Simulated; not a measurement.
A set of 12 reactions (hydrogenolysis), with CCSD(T)/CBS values in kJ/mol:

```csv
reaction,ΔE
`O[SiH](S)P[SiH3]` + H₂ → `O[SiH2]P[SiH3]` + H₂S,54.3
`O[SiH2][O][ZnH]` + H₂ → `[SiH3][O][ZnH]` + H₂O,93.9
`[SiH3][GeH2][SiH2]Cl` + H₂ → `[SiH3][GeH3]` + `[SiH3]Cl`,3.6
`N[SiH](F)/N=C/F` + H₂ → `C=N[SiH](N)F` + H–F,-40.3
`F[Si](Cl)(Cl)[SiH2]Cl` + H₂ → `F[SiH](Cl)[SiH2]Cl` + HCl,85.0
`CB(Br)C=S` + H₂ → `CBC=S` + HBr,72.4
`CCCCCCC=O` + H₂ → `CCCCC` + `CC=O`,-57.7
`P[SiH2]C1CC1` + H₂ → `C1CC1` + `[SiH3]P`,-12.6
`COC(F)(F)[SiH3]` + H₂ → `COC(F)F` + SiH₄,-44.7
`S/C=[CH]\[GeH3]` + H₂ → `C=CS` + GeH₄,-28.7
`C[SiH]1NC1(F)F` + H₂ → `FC1(F)N[SiH2]1` + CH₄,-13.0
`C=[C](O)[GeH3]` + H₂ → `C=[CH][GeH3]` + H₂O,-92.4
```

Gas-phase electronic energies from the program, PBE0-D4/def2-TZVP geometries. CCSD(T)/CBS adds triple-zeta CCSD(T) − MP2 to the extrapolated MP2 energy (def2 sets, frozen cores). This one scheme is used for every species. Double bonds are as drawn, so ΔE can hold a change between cis and trans. Functionals use def2-TZVPP. B3LYP here is the variant with VWN-RPA as its local correlation; programs differ in this. For Br, Ge outer-core shells are correlated without core-valence functions, which leaves a few kJ/mol of doubt a bond. Scalar relativity is left out up to krypton. One conformer a species, not always the lowest.

(1) Give the mean, mean absolute and largest difference (level minus CCSD(T)/CBS, kJ/mol) for: PBE-D4, B3LYP-D4, B2PLYP, PBE, PBE0, B3LYP, HF/def2-TZVPP, MP2/def2-TZVPP, SCS-MP2/def2-TZVPP, HF/def2-QZVPP, MP2/def2-QZVPP, SCS-MP2/def2-QZVPP, HF/CBS(def2), CCSD/CBS(def2). (Estimate.)

The largest T1 diagnostic in the set is 0.019, for `CBC=S` (customary mark 0.02).

CCSD(T)/CBS is a level of theory with its own doubt, and the functionals carry their triple-zeta basis error, so these figures describe this set and don't rank the functionals.

Results:

(1) Computed: 
```tsv
level	mean	mean absolute	largest
PBE-D4	4.6	7.2	23.0
B3LYP-D4	0.2	4.8	16.0
B2PLYP	-5.1	7.9	11.7
PBE	-1.9	8.7	22.3
PBE0	-5.6	9.2	13.7
B3LYP	-10.1	13.8	-20.1
HF/def2-TZVPP	-22.8	23.2	-37.0
MP2/def2-TZVPP	3.8	4.4	7.3
SCS-MP2/def2-TZVPP	-2.1	3.5	-8.9
HF/def2-QZVPP	-23.1	23.5	-38.2
MP2/def2-QZVPP	5.1	5.1	8.7
SCS-MP2/def2-QZVPP	-1.0	2.2	-6.9
HF/CBS(def2)	-23.1	23.5	-38.4
CCSD/CBS(def2)	-4.9	4.9	-6.7
```

Wall times of runs on species here (2 to 22 atoms): PBE-D4/def2-TZVPP single point (36 runs), 0.1 to 6.5 s each on 2 to 4 threads, plus one NVIDIA H100 GPU for 2 of the runs; B3LYP-D4/def2-TZVPP single point (36 runs), 0.1 to 9 s each on 2 to 4 threads, plus one NVIDIA H100 GPU for 2 of the runs; MP2/def2-QZVPP single point (21 runs), 5.5 to 42 s each on 2 to 4 threads, plus one NVIDIA H100 GPU for 2 of the runs; PBE0-D4/def2-TZVP vibrational analysis (31 runs), 0.15 s to 4.5 min each on 2 to 4 threads, plus one NVIDIA H100 GPU for one of the runs. They ran on various AMD EPYC, Arm Neoverse and Intel Xeon processors (where recorded). Some hosts and some GPUs were shared, so the times are rough. The program was a development build.
